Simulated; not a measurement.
Values are calculated unless marked as measured or tabulated.
Species: Tl7+. Configuration: [Kr] 4d10 4f14 5s2 5p5 5d7 (not the ground configuration).

Level of theory: non-relativistic Kohn-Sham, PBE, spin-polarised, spherical densities, point nucleus; open shells are filled with parallel spins first (spin-orbit coupling, left out, can overturn this in heavy ions); relativity is left out, which matters for an element this heavy (a radial shooting solver on a logarithmic mesh with Libxc functionals).

Energy parts (eV):
total: -515666.53
kinetic: 515551.05
electron-nucleus: -1219812.60
Hartree: 198178.07
exchange-correlation: -9583.04

Orbitals (lengths in bohr, moments of r in powers of bohr; r(90%) holds 90 % of the orbital's charge):
| orbital | occ. | eigenvalue (eV) | <1/r> | <r> | <r^2> | r(90%) |
|---|---|---|---|---|---|---|
| 1s up | 1 | -77102.39 | 80.45 | 0.01869 | 0.0004666 | 0.0332 |
| 1s down | 1 | -77102.24 | 80.45 | 0.01869 | 0.0004666 | 0.0332 |
| 2s up | 1 | -13038.17 | 18.96 | 0.07863 | 0.007243 | 0.120 |
| 2s down | 1 | -13037.69 | 18.96 | 0.07862 | 0.007243 | 0.120 |
| 2p up | 3 | -12552.84 | 19.00 | 0.06641 | 0.005339 | 0.107 |
| 2p down | 3 | -12552.40 | 19.00 | 0.06641 | 0.005339 | 0.107 |
| 3s up | 1 | -3169.643 | 7.365 | 0.1980 | 0.04464 | 0.288 |
| 3s down | 1 | -3169.387 | 7.365 | 0.1980 | 0.04463 | 0.288 |
| 3p up | 3 | -2939.447 | 7.322 | 0.1885 | 0.04103 | 0.280 |
| 3p down | 3 | -2939.167 | 7.322 | 0.1884 | 0.04103 | 0.280 |
| 3d up | 5 | -2509.946 | 7.257 | 0.1643 | 0.03151 | 0.254 |
| 3d down | 5 | -2509.561 | 7.257 | 0.1643 | 0.03151 | 0.254 |
| 4s up | 1 | -772.6925 | 3.239 | 0.4336 | 0.2117 | 0.619 |
| 4s down | 1 | -772.2162 | 3.238 | 0.4335 | 0.2116 | 0.619 |
| 4p up | 3 | -672.1933 | 3.153 | 0.4367 | 0.2163 | 0.631 |
| 4p down | 3 | -671.6777 | 3.153 | 0.4366 | 0.2161 | 0.631 |
| 4d up | 5 | -486.9212 | 2.976 | 0.4420 | 0.2251 | 0.657 |
| 4d down | 5 | -486.3121 | 2.977 | 0.4417 | 0.2248 | 0.656 |
| 4f up | 7 | -236.7106 | 2.656 | 0.4557 | 0.2479 | 0.722 |
| 4f down | 7 | -235.9558 | 2.661 | 0.4544 | 0.2461 | 0.718 |
| 5s up | 1 | -205.5718 | 1.400 | 0.9513 | 1.009 | 1.35 |
| 5s down | 1 | -201.9031 | 1.404 | 0.9496 | 1.007 | 1.34 |
| 5p up | 3 | -171.3285 | 1.306 | 1.010 | 1.143 | 1.44 |
| 5p down | 2 | -167.5704 | 1.309 | 1.010 | 1.144 | 1.44 |
| 5d up | 5 | -114.2479 | 1.098 | 1.180 | 1.574 | 1.72 |
| 5d down | 2 | -110.5645 | 1.094 | 1.187 | 1.596 | 1.73 |

The highest occupied level is 5d down at -110.56 eV. The spin density at the nucleus is -2.822 e/bohr^3 (1s -0.432, 2s -0.315, 3s -0.196, 4s 0.443, 5s -2.321). The density falls to 0.001 e/bohr^3 at r = 2.67 bohr. The electron density at the nucleus is 3.818e+05 e/bohr^3. Virial ratio -V/T = 2.00022. Spin moment in Bohr magnetons: 4. Summed over all electrons, <r^2> = 26.92 bohr^2, which gives a Langevin (diamagnetic) susceptibility term of -21.3 x 10^-6 cm^3/mol.

Time and hardware: the calculation behind this took 0.17 s on one thread (processor not recorded).
